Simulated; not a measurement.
Reaction (ligand exchange at a B–N bond): `FBN[CH2][SnH3]` + H₂S → `FBS` + `N[CH2][SnH3]`

Isolated molecules relaxed with PBE0-D4/def2-TZVP; ΔE leaves out vibrations. CCSD(T)/CBS adds triple-zeta CCSD(T) − MP2 to the extrapolated MP2 energy (def2 sets, frozen cores). This one scheme is used for every species. Functionals use def2-TZVPP. HSE06 is defined as in plane-wave codes. def2 core potentials past Kr. For Sn outer-core shells are correlated without core-valence functions, which leaves a few kJ/mol of doubt a bond. One conformer a species, not always the lowest.

```csv
level,ΔE (kcal/mol),difference from CCSD(T)/CBS
B97M-V,14.2,-1.2
CAM-B3LYP-D4,17.0,1.6
ωB97X-V,15.0,-0.4
PBE,13.8,-1.6
HSE06,14.3,-1.1
BHLYP,16.1,0.7
RPA@PBE/def2-TZVPP,15.1,-0.3
CCSD/def2-SVP,17.2,1.8
CCSD(T)/def2-TZVPP,15.5,0.1
CCSD/CBS(def2),15.7,0.3
CCSD(T)/CBS,15.4,0
```

Largest T1 diagnostic among the species: 0.014.

At CCSD(T), def2-SVP lies +1.6 kcal/mol from the extrapolated value and def2-TZVPP +0.1 kcal/mol. Leaving LDA and LC-ωPBE aside and taking each functional with its dispersion term where it has one, the values, not all of them listed here, spread over 3.2 kcal/mol, from revPBE-D4 to CAM-B3LYP-D4. LDA lies +2.8 kcal/mol from PBE without D4. From BLYP to BHLYP (50 % exact exchange), in def2-TZVPP and without D4, ΔE moves by +1.1 kcal/mol.

CCSD(T)/CBS has its own doubt, a few kJ/mol and more with outer-core shells, so smaller differences from it don't rank the levels.

Wall times of runs on species here (3 to 12 atoms): revPBE-D4/def2-TZVPP single point (4 runs), 0.15 to 2.5 s each; CCSD(T)/def2-SVP single point (4 runs), 0.15 to 14 s each; wB97X-V/def2-TZVPP single point (4 runs), 0.45 to 17 s each; PBE0-D4/def2-TZVP vibrational analysis (4 runs), 2.9 s to 3.5 min each. They ran on 2 to 4 threads of Arm Neoverse N1 or Arm Neoverse V2 (where recorded). Some hosts were shared, and the program was a development build.
